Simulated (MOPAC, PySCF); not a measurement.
[Zn(OCH3)2], neutral singlet in the gas phase. 

Cartesian coordinates (Å):
```xyz
11

Zn     0.0279    -0.4178     0.1998
O      1.2145    -0.6573    -1.0800
C      2.1999    -1.6502    -1.0882
H      2.8877    -1.6032    -0.2170
H      2.8251    -1.5274    -1.9928
H      1.7888    -2.6818    -1.1236
O     -1.1173     0.0864     1.4398
C     -2.3514    -0.5229     1.6905
H     -3.0325    -0.5287     0.8128
H     -2.8712     0.0362     2.4915
H     -2.2634    -1.5732     2.0418
```
Charge 0, multiplicity 1.

All levels are single points at this geometry (r2SCAN-D4/def2-SVP); Pople sets use spherical d functions. Orbital energies aren't observables, and empty levels follow the basis.

PM3 in MOPAC gives HOMO (eV) = -10.71.

Estimate the HOMO (eV) from each of these levels: TPSSh-D3(BJ)/def2-TZVP in PySCF; BP86/6-31G* (LANL2DZ on Zn) in PySCF; M06-2X/6-31G* (LANL2DZ on Zn) in PySCF; PBE/6-31G* (LANL2DZ on Zn) in PySCF; AM1 in MOPAC.


| level | HOMO (eV) |
|---|---|
| TPSSh-D3(BJ)/def2-TZVP in PySCF | -6.63 |
| BP86/6-31G* (LANL2DZ on Zn) in PySCF | -5.60 |
| M06-2X/6-31G* (LANL2DZ on Zn) in PySCF | -8.66 |
| PBE/6-31G* (LANL2DZ on Zn) in PySCF | -5.48 |
| AM1 in MOPAC | -10.49 |
